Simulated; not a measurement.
Task: All-electron atom: Cf I in [Xe] 4f14 5d10 5f10 6s1 6p6 7s2 7p1 (not the ground configuration). Method: Dirac Kohn-Sham, LDA (Slater exchange, Perdew-Zunger correlation), spin-unpolarised, spherical densities, point nucleus; open shells fill j = l - 1/2 first; computed with a radial shooting solver on a logarithmic mesh with Libxc functionals.

Spin-orbit splittings of the eigenvalues, e(l+1/2) - e(l-1/2), with zeta = 2 splitting/(2l+1) and mean radii in bohr:

shell  occ.  splitting (eV)  zeta (eV)  <r> j=l-1/2  <r> j=l+1/2
2p        6            5268       3512      0.04100      0.05210
3p        6            1234      822.7       0.1250       0.1448
3d       10           240.5      96.20       0.1244       0.1301
4p        6           332.1      221.4       0.2859       0.3243
4d       10           59.51      23.81       0.3184       0.3295
4f       14               ?          ?       0.3133       0.3186
5p        6           84.91      56.60       0.6084       0.6897
5d       10           12.58      5.033       0.7580       0.7860
5f       10           1.681     0.4804        1.140        1.179
6p        6           13.61      9.073        1.439        1.700
6d        0          0.7247     0.2899        2.759        2.979
7p        1          0.9185     0.6123        4.649        5.628

Estimate the 4f splitting.

Result: 16.31 eV (zeta = 4.661 eV).

Cost: the run behind this took 0.25 s (wall time) on one thread (processor not recorded).
